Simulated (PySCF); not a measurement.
## Polonium: a sound run and one with changed settings

Sound run: Po [Xe] 4f14 5d10 6s2 6p4, Po⁺ [Xe] 4f14 5d10 6s2 6p3. All numbers are calculated (PySCF 2.14, a scalar-relativistic core potential, in def2-TZVP with the def2 core potential (60 electrons)). The sound run starts from symmetry-adapted Hartree-Fock orbitals and uses a fine grid where one is needed.

A second run was set up differently.

| species | method | sound run (hartree) | changed run (hartree) | converged |
| --- | --- | --- | --- | --- |
| Po | UHF | -236.72576 | -236.72576 | yes |
| Po | M06-L | -237.90698 | -237.90827 | yes |
| Po | PBE0 | -237.79618 | -237.79621 | yes |
| Po⁺ | UHF | -236.45900 | -236.45900 | yes |
| Po⁺ | M06-L | -237.60192 | -237.60192 | yes |
| Po⁺ | PBE0 | -237.49174 | -237.49174 | yes |

Ionisation energy of Po:

```json
{"method": "UHF", "sound run (eV)": "7.259", "changed run (eV)": "7.259"}
{"method": "M06-L", "sound run (eV)": "8.301", "changed run (eV)": "8.336"}
{"method": "PBE0", "sound run (eV)": "8.284", "changed run (eV)": "8.285"}
```

Question: What was changed?
A. angular grid far too coarse
B. basis contracted for another Hamiltonian
C. level shift left on
D. minimal basis

Answer: A. It used 26 angular points. A coarse angular grid integrates products of high-l functions wrongly, so density functionals can shift, and the SCF can exploit the error; Hartree-Fock and MP2 need no grid.

Time and hardware: 16 of the runs behind this (PySCF) needed 0.04 to 2.1 s of wall time each (median 0.16 s), on one thread of Arm Neoverse V2. The hosts were shared with other jobs. Work shared with other runs, such as the integrals, isn't counted.
